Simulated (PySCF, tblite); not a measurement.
Isomers of C5H7FNP, one GFN2-xTB conformer each. Single-point energies are computed at PBE0/pcSseg-1 (PySCF, gas phase, no added dispersion term), electronic only.

| SMILES | GFN2-xTB relative energy (kJ/mol) |
| --- | --- |
| C#C/P=C(\F)N(C)C | 250.0 |
| CCn1cpc(F)c1 | 0.0 |

Conformers: `[CH3:1][CH2:2][n:3]1[cH:4][p:5][c:6]([F:7])[cH:8]1` with C1–C2–N3–C4 -88°.

Task: What does PBE0/pcSseg-1 give for the same structures?

Result: 
```json
{"SMILES": "CCn1cpc(F)c1", "PBE0/pcSseg-1 E (Eh)": "-690.10176", "PBE0/pcSseg-1 (kJ/mol)": "0.0", "GFN2-xTB (kJ/mol)": "0.0", "point group": "C1"}
{"SMILES": "C#C/P=C(\\F)N(C)C", "PBE0/pcSseg-1 E (Eh)": "-690.01401", "PBE0/pcSseg-1 (kJ/mol)": "230.4", "GFN2-xTB (kJ/mol)": "250.0", "point group": "C1"}
```

Both levels put the same isomer lowest. As drawn, the lower has an aromatic ring, which the higher lacks; the higher has a C≡C bond, which the lower lacks.

Task: Which frontier levels, dipoles and rotational constants go with these structures?

Result: 
| SMILES | HOMO (eV, PBE0/pcSseg-1) | LUMO (eV) | dipole (D) | A, B, C (MHz) |
| --- | --- | --- | --- | --- |
| CCn1cpc(F)c1 | -6.57 | -0.34 | 4.96 | 3340, 1170, 937.1 |
| C#C/P=C(\F)N(C)C | -5.73 | -0.83 | 4.30 | 3699, 1105, 862.8 |

Task: What happens when harmonic zero-point energies from GFN2-xTB frequencies are added?

Result: 
```tsv
SMILES	ZPE (kJ/mol)	electronic (kJ/mol)	with ZPE (kJ/mol)
CCn1cpc(F)c1	296.3	0.0	0.0
C#C/P=C(\F)N(C)C	282.8	230.4	216.8
```

The zero-point energies span 13.5 kJ/mol. The order is unchanged.

Of two of the runs behind this (PBE0/pcSseg-1 NMR shielding; inputs of 15 atoms), the shorter took 46 s of wall time and the longer 1.7 min, on one thread (processor not recorded).
